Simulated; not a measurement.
Values are calculated unless marked as measured or tabulated.
Neutral curium inside a hard spherical wall (all orbitals vanish at R), configuration held at [Rn] 5f7 6d1 7s2 and not refilled when levels cross. Level of theory: scalar-relativistic Kohn-Sham, PBE, spin-polarised, spherical densities, finite nucleus; open shells are filled with parallel spins first (spin-orbit coupling, left out, can overturn this in heavy ions); Fermi nuclear charge, rms radius 5.8153 fm (a radial shooting solver on a logarithmic mesh with Libxc functionals). Eigenvalues in eV for spin up, with the zero of energy where the potential of the charges vanishes at infinity; a dash marks a level that is unbound or too diffuse for the functional's potential to be trusted. A positive occupied level is held by the wall or, in an anion where self-interaction has pushed it up, behind a barrier. The pressure on the wall is -dE/dV.

| R (bohr) | E (hartree) | kinetic (hartree) | e(6p) | e(5f) | e(7s) | e(6d) | e(7p, empty) | e(7d, empty) | pressure (GPa) |
|---|---|---|---|---|---|---|---|---|---|
| free | -31199.5153 | 37333.010 | -27.002 | -8.198 | -4.792 | -2.458 | -1.228 | - | 0 |
| 20 | -31199.5153 | 37333.010 | -27.002 | -8.198 | -4.792 | -2.458 | -1.227 | 0.671 | < 0.0001 |
| 12 | -31199.5151 | 37333.013 | -26.974 | -8.170 | -4.772 | -2.434 | -1.134 | 1.871 | 0.00439 |
| 10 | -31199.5133 | 37333.030 | -26.865 | -8.059 | -4.690 | -2.337 | -0.897 | 3.046 | 0.0470 |
| 8 | -31199.5006 | 37333.121 | -26.402 | -7.589 | -4.300 | -1.920 | -0.031 | 5.794 | 0.531 |
| 7 | -31199.4757 | 37333.269 | -25.819 | -6.992 | -3.723 | -1.369 | 1.106 | 8.615 | 1.88 |
| 6 | -31199.4075 | 37333.617 | -24.764 | -5.893 | -2.439 | -0.284 | 3.471 | 13.645 | 7.12 |
| 4 | -31198.5193 | 37337.513 | -18.890 | 0.664 | 9.434 | 7.384 | 22.603 | 44.932 | 187 |
| 3 | -31195.2217 | 37351.380 | -6.669 | 14.100 | 41.927 | 25.231 | 67.276 | 104.66 | 1860 |
| 2 | -31169.6826 | 37444.500 | 58.913 | 68.108 | 211.72 | 117.12 | 270.22 | 342.27 | 39600 |

Cost: 10 timed runs behind this needed 0.33 to 0.4 s of wall time each (median 0.37 s), on one thread (processor not recorded).
